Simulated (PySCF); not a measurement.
Finite-field polarisability of Rn²⁺ (radon, charge +2)

[Xe] 4f14 5d10 6s2 6p4, high-spin 3P determinant. Computed with PySCF 2.14 in ANO-RCC-VTZP, with scalar relativity by spin-free X2C-1e. Frozen: [Xe] 4f14 5d10. Energy changes in a uniform field (μhartree):

```json
{"axis": "x", "F (au)": "0.0038", "HF": "-98.155", "MP2": "-98.348", "CCSD": "-98.365", "CCSD(T)": "-98.361"}
{"axis": "x", "F (au)": "0.0076", "HF": "-392.630", "MP2": "-393.401", "CCSD": "-393.468", "CCSD(T)": "-393.452"}
{"axis": "y", "F (au)": "0.0037", "HF": "-97.452", "MP2": "-97.444", "CCSD": "-97.229", "CCSD(T)": "-97.243"}
{"axis": "y", "F (au)": "0.0074", "HF": "-389.828", "MP2": "-389.792", "CCSD": "-388.933", "CCSD(T)": "-388.989"}
```

By symmetry the remaining axis equals x.

Derive α along x at CCSD(T) from the two fields.

With ΔE = −αF²/2 − γF⁴/24, α = −(16 ΔE(F) − ΔE(2F))/(6F²) = 13.62 bohr³.

And the mean polarisability at each level?

The components xx, yy, zz at CCSD(T) are 13.62, 14.21, 13.62, the third axis being equal by symmetry to one of the two computed. Means: HF 13.81, MP2 13.83, CCSD 13.82, CCSD(T) 13.82 bohr³.

Spin-orbit coupling is strong in this species (close to jj coupling), so the high-spin LS determinant is a model state, not a physical level.

The basis has no added diffuse functions, which lowers α.
